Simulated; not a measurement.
Reactions of CH$_{4}$ClNSeSi (`[SiH3]NC(Cl)=[Se]`).

Computed with an electronic-structure code on PBE0-D4/def2-TZVP structures; ΔE is electronic, products minus reactants. CCSD(T)/CBS is the MP2 limit (def2-TZVPP, def2-QZVPP) plus CCSD(T) − MP2 in def2-TZVPP, frozen cores. This one scheme is used for every species. Functionals use def2-TZVPP. For Se outer-core shells are correlated without core-valence functions, which leaves a few kJ/mol of doubt a bond. Scalar relativity is left out up to krypton. One conformer a species, not always the lowest.

```json
{"reaction": "`[SiH3]NC(Cl)=[Se]` + H–F → `FC(Cl)=[Se]` + `N[SiH3]`", "B2PLYP (kJ/mol)": "80", "PBE0-D4 (kJ/mol)": "89", "HF/CBS(def2) (kJ/mol)": "78", "PBE-D4 (kJ/mol)": "82"}
{"reaction": "`[SiH3]NC(Cl)=[Se]` + `O[Si](Cl)(Cl)Cl` → `[SiH3]O[Si](Cl)(Cl)Cl` + `NC(Cl)=[Se]`", "B2PLYP (kJ/mol)": "-61", "PBE0-D4 (kJ/mol)": "-55", "HF/CBS(def2) (kJ/mol)": "-82", "PBE-D4 (kJ/mol)": "-50"}
{"reaction": "`[SiH3]NC(Cl)=[Se]` + `N=C(O)F` → `N=C(F)O[SiH3]` + `NC(Cl)=[Se]`", "B2PLYP (kJ/mol)": "-20", "PBE0-D4 (kJ/mol)": "-14", "HF/CBS(def2) (kJ/mol)": "-32", "PBE-D4 (kJ/mol)": "-12"}
{"reaction": "`[SiH3]NC(Cl)=[Se]` + `COB(O)O` → `COB(O)O[SiH3]` + `NC(Cl)=[Se]`", "B2PLYP (kJ/mol)": "-32", "PBE0-D4 (kJ/mol)": "-27", "HF/CBS(def2) (kJ/mol)": "-47", "PBE-D4 (kJ/mol)": "-24"}
{"reaction": "`[SiH3]NC(Cl)=[Se]` + `CCSS` → `CCSS[SiH3]` + `NC(Cl)=[Se]`", "B2PLYP (kJ/mol)": "-9", "PBE0-D4 (kJ/mol)": "-19", "HF/CBS(def2) (kJ/mol)": "-6", "PBE-D4 (kJ/mol)": "-20"}
{"reaction": "`[SiH3]NC(Cl)=[Se]` + `[OH][Al]([OH])[O][SiH3]` → `[OH][Al]([O][SiH3])[O][SiH3]` + `NC(Cl)=[Se]`", "B2PLYP (kJ/mol)": "-65", "PBE0-D4 (kJ/mol)": "-59", "HF/CBS(def2) (kJ/mol)": "-88", "PBE-D4 (kJ/mol)": "-52"}
{"reaction": "`[SiH3]NC(Cl)=[Se]` + `[NH2][AlH][OH]` → `[OH][AlH][NH][SiH3]` + `NC(Cl)=[Se]`", "B2PLYP (kJ/mol)": "-7", "PBE0-D4 (kJ/mol)": "-8", "HF/CBS(def2) (kJ/mol)": "-16", "PBE-D4 (kJ/mol)": "-5"}
```

Give the CCSD(T)/CBS values in the same order. (Estimate.)

The calculation gave: 92, -57, -16, -28, -10, -59, -4 kJ/mol.

Largest T1 diagnostic: 0.016, for `NC(Cl)=[Se]`.

Wall times of runs on species here (2 to 13 atoms): PBE-D4/def2-TZVPP single point (17 runs), 0.2 to 12 s each on 2 to 8 threads, plus one NVIDIA H100 GPU for 2 of the runs; CCSD(T)/def2-QZVPP single point (4 runs), 0.75 to 49 s each on 2 to 4 threads, plus one NVIDIA H100 GPU for 2 of the runs; PBE0-D4/def2-TZVP relaxation (17 runs), 0.76 s to 2 min each on 2 to 8 threads, plus one NVIDIA H100 GPU for 3 of the runs; PBE0-D4/def2-TZVP vibrational analysis (14 runs), 1.2 s to 9.5 min each on 2 to 8 threads. They ran on various AMD EPYC, Arm Neoverse and Intel Xeon processors (where recorded). Some hosts and some GPUs were shared, and the program was a development build.
